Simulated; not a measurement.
Correlation energies of C$_{2}$H$_{6}$AlClO (`[AlH2][O]CCCl`) by basis set

Z-matrix (Å, degrees):
```
C
O 1 1.397
C 1 1.514 2 108.9
H 1 1.096 2 109.8 3 119.3
H 1 1.098 2 112.3 3 -121.2
Al 2 1.692 1 133.6 3 123.4
Cl 3 1.779 1 110.2 2 177.9
H 3 1.089 1 110.7 2 58.7
H 3 1.090 1 111.1 2 -63.0
H 6 1.583 2 118.2 1 -0.7
H 6 1.575 2 115.9 1 179.6
```

The species carries charge 0 and has multiplicity 1. Geometry: relaxed with PBE0-D4/def2-TZVP. It is one conformer, not always the lowest. Frozen core, restricted reference. CBS rows extrapolate triple and quadruple zeta; past MP2 they add the triple-zeta difference.

```tsv
basis	HF (Eh)	MP2 corr.
def2-SVP	-855.20297	-0.66302
def2-TZVPP	-855.62904	-0.84917
def2-QZVPP	-855.65670	-0.91602
```

**Question.** Estimate the CCSD correlation energy and the (T) correction in each basis where they were run (hartree).

**Answer.** 
| basis | CCSD corr. | (T) |
| --- | --- | --- |
| def2-SVP | -0.71735 | -0.01816 |
| def2-TZVPP | -0.89933 | -0.03476 |
| CBS(def2) | -1.01569 | as TZ |

Wall-clock times of runs on this molecule (11 atoms): PBE0-D4/def2-SVP single point, 1.4 s; PBE0-D4/def2-QZVPP single point, 13 s; MP2/def2-QZVPP single point, 34 s; PBE0-D4/def2-TZVP vibrational analysis, 3.1 min. They ran on 4 threads of Arm Neoverse V1. The hosts were shared, and the program was a development build.
